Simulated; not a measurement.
Family: octahedral metal halide clusters. Gas-phase values, no solvent. Each species was relaxed from one start; no search for lower structures was made at this level. Multiplicities of some members were assumed. In the def2 sets, heavy atoms carry core potentials.

Calculation: PBE-D3(BJ)/def2-SVPD // PBE-D3(BJ)/def2-SVP.

| species | vertical electron affinity (Delta-SCF) (eV) | LUMO (eV) | vertical ionisation energy (Delta-SCF) (eV) |
|---|---|---|---|
| [Mo6Br14]2- | – | – | – |
| [W6Br14]2- | – | – | – |
| [Nb6Cl12(H2O)6]2+ | 7.41 | -9.12 | 12.10 |
| [Ta6Cl12(H2O)6]2+ | 6.95 | -8.65 | 11.82 |
| [Re6Se8(H2O)6]2+ | 6.76 | -8.48 | 12.76 |
